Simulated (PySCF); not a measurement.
C2H7BO, SMILES BOCC. Atoms are numbered in the order given.

```xyz
11

B      0.4967    -0.8820     1.5431
H     -0.6063    -1.2588     1.8761
H      1.5097    -1.2871     2.0546
O      0.6360     0.0290     0.5618
C     -0.4767     0.5844    -0.1438
C     -0.4254     0.1766    -1.6057
H     -1.4168     0.2543     0.3314
H     -0.4041     1.6792    -0.0437
H     -0.5303    -0.9143    -1.7114
H     -1.2428     0.6604    -2.1627
H      0.5319     0.4782    -2.0569
```

Coordinates come from a TPSSh-D3(BJ)/def2-SVP optimisation. This is a generated structure with no PubChem entry under its InChIKey; it may be hypothetical. One conformer was computed; it need not be the lowest.

Calculation: B3LYP/def2-TZVP (PySCF).

Atomic charges (e):

```
atom    IAO  meta-Löwdin
----  -----  -----------
B1     0.15         0.11
H2    -0.04        -0.03
H3    -0.01         0.00
O4    -0.36        -0.34
C5    -0.03         0.03
C6    -0.41        -0.33
H7     0.13         0.10
H8     0.14         0.11
H9     0.14         0.11
H10    0.14         0.11
H11    0.15         0.12
```

Give the Mayer and Wiberg (Löwdin basis) orders of the bonds. (The exact figures need the calculation; the answer reports its results.)


```csv
bond,Mayer,Wiberg
B1–H2,0.98,0.94
B1–H3,0.98,0.95
B1–O4,1.37,2.02
O4–C5,0.90,1.32
C5–C6,0.99,1.32
C5–H7,0.96,0.86
C5–H8,0.96,0.88
C6–H9,0.97,0.90
C6–H10,0.96,0.90
C6–H11,0.97,0.90
```
